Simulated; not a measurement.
`[SiH3][SiH]1CC1` + `[F][AlH][O][SiH3]` → `F[SiH]1CC1` + `[SiH3][O][AlH][SiH3]`  (redistribution)

Isolated molecules relaxed with PBE0-D4/def2-TZVP; ΔE leaves out vibrations. CCSD(T)/CBS is the MP2 limit (def2-TZVPP, def2-QZVPP) plus CCSD(T) − MP2 in def2-TZVPP, frozen cores. This one scheme is used for every species. DFT in def2-TZVPP. One conformer a species, not always the lowest.

**Question.** Is it downhill or uphill in electronic energy at CCSD(T)/CBS, and by how much? (Estimate.)

**Answer.** The program gave: Uphill: ΔE = +0.79 eV.

**Question.** What do these levels give: r2SCAN-D4, PBE0-D4, HF/def2-TZVPP, MP2/def2-TZVPP, CCSD(T)/def2-TZVPP, MP2/CBS(def2)? (Best estimate.)

**Answer.** The program gave: r2SCAN-D4 0.79, PBE0-D4 0.75, HF/def2-TZVPP 0.63, MP2/def2-TZVPP 0.86, CCSD(T)/def2-TZVPP 0.79, MP2/CBS(def2) 0.86 eV.

Largest T1 diagnostic among the species: 0.013.

In def2-TZVPP, CCSD(T) changes the Hartree–Fock value by +0.16 eV (the triples alone add +0.03 eV) and MP2 changes it by +0.23 eV.

Wall times of runs on species here: PBE0-D4/def2-TZVP vibrational analysis (2 runs), 98 s to 2.2 min each. They ran on 2 threads of AMD EPYC 7R13 or Intel Xeon Platinum 8259CL. Shared hosts; development build.
